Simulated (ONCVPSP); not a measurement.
## Mg ONCV: all-electron and pseudo phase curves

ONCVPSP 4.0.1 input, shortened (lines: element, Z, core and valence counts, functional; n l f; lmax; l rc ep ncon nbas qcut; lloc lpopt rc5 dvloc0; l nproj debl; icmod fcfact rcfact), PBE, scalar-relativistic:

```
  Mg 12.00    3    1        4      upf
    1    0    2.00
    2    0    2.00
    2    1    6.00
    3    0    2.00
    2
    0    1.95    0.00    4    7    2.80
    1    1.95    0.22    4    8    3.90
    2    2.25    0.02    4    7    4.40
    0    5    1.95    0.00
    0    0    1.70
    1    2    3.10
    2    2    2.70
    3    5.00    1.30
```

The phase is arctan(r·R′/R) of the radial function R(r), unwrapped; energies in Ha, scanned from -2 to 5 Ha. A pole is an energy at which the radial function vanishes at the test radius. The pseudo phase is shifted by a multiple of π to meet the all-electron one at the reference energy, and phase errors are pseudo minus all-electron; the curves can meet again beyond the range given. Levels narrower than the energy grid can be missing from the lists of poles.

```csv
channel,radius (bohr),reference energy (Ha),"poles, all-electron","poles, pseudo",unbroken range about the reference energy with phases within 0.05 rad,phase error 1 Ha above the reference energy (rad)
s,1.98,-0.17,2.13,1.74,below 1.6,-0.024
p,1.98,0.22,"-1.67, 2.49",2.47,-1.1 to 4.2,-0.008
d,2.28,0.02,1.77,1.77,the whole range,+0.001
```

Phases in the s channel:

```json
{"E (Ha)": "-1.98", "all-electron": "1.204", "pseudo": "1.179"}
{"E (Ha)": "-1.62", "all-electron": "1.132", "pseudo": "1.111"}
{"E (Ha)": "-1.26", "all-electron": "1.023", "pseudo": "1.005"}
{"E (Ha)": "-0.90", "all-electron": "0.834", "pseudo": "0.819"}
{"E (Ha)": "-0.54", "all-electron": "0.457", "pseudo": "0.449"}
{"E (Ha)": "-0.18", "all-electron": "-0.227", "pseudo": "-0.227"}
{"E (Ha)": "0.18", "all-electron": "-0.844", "pseudo": "-0.852"}
{"E (Ha)": "0.54", "all-electron": "-1.161", "pseudo": "-1.179"}
{"E (Ha)": "0.90", "all-electron": "-1.327", "pseudo": "-1.352"}
{"E (Ha)": "1.26", "all-electron": "-1.427", "pseudo": "-1.462"}
{"E (Ha)": "1.62", "all-electron": "-1.496", "pseudo": "-1.545"}
{"E (Ha)": "1.98", "all-electron": "-1.550", "pseudo": "-1.622"}
{"E (Ha)": "2.34", "all-electron": "-1.597", "pseudo": "-1.710"}
{"E (Ha)": "2.70", "all-electron": "-1.642", "pseudo": "-1.850"}
{"E (Ha)": "3.06", "all-electron": "-1.691", "pseudo": "-2.199"}
{"E (Ha)": "3.42", "all-electron": "-1.750", "pseudo": "-3.444"}
{"E (Ha)": "3.78", "all-electron": "-1.834", "pseudo": "-4.240"}
{"E (Ha)": "4.14", "all-electron": "-1.976", "pseudo": "-4.456"}
{"E (Ha)": "4.50", "all-electron": "-2.287", "pseudo": "-4.553"}
{"E (Ha)": "4.86", "all-electron": "-3.090", "pseudo": "-4.612"}
```

Run time: the ONCVPSP run behind this took 2.8 s (wall time) on one thread (processor not recorded).
